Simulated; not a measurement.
Computed with an electronic-structure code on PBE0-D4/def2-TZVP structures; ΔE is electronic, products minus reactants. CCSD(T)/CBS adds triple-zeta CCSD(T) − MP2 to the extrapolated MP2 energy (def2 sets, frozen cores). For Ge outer-core shells are correlated without core-valence functions, which leaves a few kJ/mol of doubt a bond. Scalar relativity is left out up to krypton. Each species was taken in one conformer, which may not be the lowest.

Reaction (redistribution): `CC[SiH2][AlH2]` + `[CH3][GeH2][GeH3]` → `[AlH2][SiH2][GeH3]` + `C[CH2][GeH2][CH3]`

| level | ΔE (kJ/mol) |
| --- | --- |
| HF/def2-TZVPP | 11.9 |
| HF/def2-QZVPP | 12.8 |

Question: What does CCSD(T)/CBS give? (Best estimate.)

Answer: Computed: +6.8 kJ/mol. The listed levels differ from it by 5.1, 6.0 kJ/mol.

Largest T1 diagnostic among the species: 0.012.

In def2-TZVPP, CCSD(T) changes the Hartree–Fock value by −5.8 kJ/mol (the triples alone add −0.9 kJ/mol) and MP2 changes it by −5.3 kJ/mol.

CCSD(T)/CBS has its own doubt, a few kJ/mol and more with outer-core shells, so smaller differences from it don't rank the levels.

Wall-clock times of runs on species here (10 to 14 atoms): PBE0-D4/def2-TZVPP single point (4 runs), 2.4 to 4.1 s each; PBE0-D4/def2-TZVP vibrational analysis (3 runs), 2.5 to 2.7 min each. They ran on 2 to 4 threads of Arm Neoverse V1 or Arm Neoverse V2 (where recorded). Some hosts were shared, and the program was a development build.
